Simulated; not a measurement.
Molecule: ScCl2, charge 1, multiplicity 1. SMILES: [Cl][Sc+][Cl]

Atoms: Sc1, Cl2, Cl3. Bonds: Sc1-Cl2, Sc1-Cl3.

Optimised bond lengths (Å) and angles (degrees) at several levels: HF/def2-TZVP with the program; r2SCAN/def2-TZVP with the program; wB97X-V/def2-TZVP with the program.

| coordinate | HF/def2-TZVP | r2SCAN/def2-TZVP | wB97X-V/def2-TZVP |
|---|---|---|---|
| Sc1-Cl2 | 2.224 | 2.190 | 2.183 |
| Cl2-Sc1-Cl3 | 131.1 | 113.1 | 117.1 |
